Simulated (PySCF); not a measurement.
Isomers of C3H10OSn. Computed with PySCF 2.14.0, PBE0-D3(BJ)/def2-SVP geometry optimisation, gas phase, def2 core potentials past Kr. One conformer each; no zero-point energy, no entropy. No frequencies were run at this level. Point groups hold within 0.08 Å.

Question: Order them by energy at this level, lowest first, and give relative energies in kJ/mol.
A. `C(C)([O][SnH3])C` (SnH3(OiPr))
B. `[H][Sn]([H])([CH3])[O]CC` (SnH2Me(OEt))
C. Sn(OH)Me3, `[CH3][Sn]([CH3])([OH])[CH3]`
D. SnHMe2(OMe), `C[O][SnH]([CH3])[CH3]`

Answer: C (0.0), D (66.4), B (71.5), A (77.8).

Neighbours about 10 kJ/mol apart or less ([H][Sn]([CH3])([CH3])[O]C and [H][Sn]([H])([CH3])[O]CC; [H][Sn]([H])([CH3])[O]CC and [H][Sn]([H])([H])[O]C(C)C) can change places with a better method, another conformer or zero-point energy.

| SMILES | E (Eh) | E rel (kJ/mol) | dipole (D) | point group | A, B, C (MHz) |
| --- | --- | --- | --- | --- | --- |
| [CH3][Sn]([CH3])([CH3])[OH] | -409.50395 | 0.0 | 2.12 | near Cs | 2567, 2543, 2379 |
| [H][Sn]([CH3])([CH3])[O]C | -409.47866 | 66.4 | 1.94 | C1 | 3764, 2132, 1604 |
| [H][Sn]([H])([CH3])[O]CC | -409.47673 | 71.5 | 1.56 | near Cs | 7238, 1216, 1080 |
| [H][Sn]([H])([H])[O]C(C)C | -409.47430 | 77.8 | 1.43 | C1 | 7169, 1165, 1053 |

Run times: 4 timed runs behind this (PBE0-D3(BJ)/def2-SVP geometry optimisation; inputs of 15 atoms) took 57 s to 4.1 min of wall time each, on one thread of various AMD EPYC, Arm Neoverse and Intel Xeon processors. The hosts were shared with other jobs.
